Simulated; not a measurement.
MgMeEt (C₃H₈Mg), relaxed as a singlet with RKS PBE-D4/def2-SVP, starting from the GFN1-xTB geometry. Force threshold 0.02 eV/Å.

Start:

```csv
atom,x (Å),y (Å),z (Å)
Mg1,0.046,-0.367,-0.811
C2,-0.320,-2.061,-2.018
H3,-1.381,-2.317,-2.018
H4,0.240,-2.927,-1.660
H5,-0.017,-1.860,-3.047
C6,0.394,1.340,0.431
C7,0.010,1.132,1.896
H8,-0.170,2.191,0.032
H9,1.456,1.609,0.377
H10,0.219,2.041,2.474
H11,-1.056,0.908,2.000
H12,0.579,0.313,2.345
```

```
step  energy (eV)  largest force component (eV/Å)  SCF passes
   1   -8673.0462                           0.847          25
   2   -8673.1054                           0.335          30
   3   -8673.1117                           0.037          30
   4   -8673.1119                           0.013          32
```

Force components are those of the run's own axes.

End:

Cartesian coordinates in Å:
```
Mg 0.0406 -0.3671 -0.8163
C -0.3163 -2.0559 -2.0316
H -1.3916 -2.3393 -2.0481
H 0.2458 -2.9496 -1.6820
H -0.0146 -1.8796 -3.0872
C 0.3889 1.3228 0.4303
C 0.0146 1.1552 1.9151
H -0.1620 2.1908 -0.0012
H 1.4644 1.6033 0.3424
H 0.2163 2.0681 2.5219
H -1.0637 0.9223 2.0549
H 0.5776 0.3291 2.4018
```

By distances, no bond broke or formed. The bond that changes most is C2–H4, from 1.09 to 1.11 Å (atoms count from 1).

No frequencies were taken in this run, so the end may be a saddle point.

Run time 11 s (4 threads of Intel Xeon on a shared host).
